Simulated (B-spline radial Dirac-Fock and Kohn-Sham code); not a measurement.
Model: multi-electron Dirac-Fock with separately optimised hole states, Breit and Lamb-shift corrections added in first order. Program: a radial B-spline solver. Free neutral atoms.

Q: Order these X-ray lines by photon energy, lowest first.
A. Pa Lα2
B. Os Lβ6
C. Au Lγ3
D. Th Lγ5
E. Re Lγ3
F. Rb Kβ2'

A: B (10208.9 eV), E (12083.3 eV), A (13120.1 eV), C (13810.1 eV), F (15185.4 eV), D (18356.4 eV).

Values without a named source are computed, but for edge energies of neutral atoms, which are taken from tables.
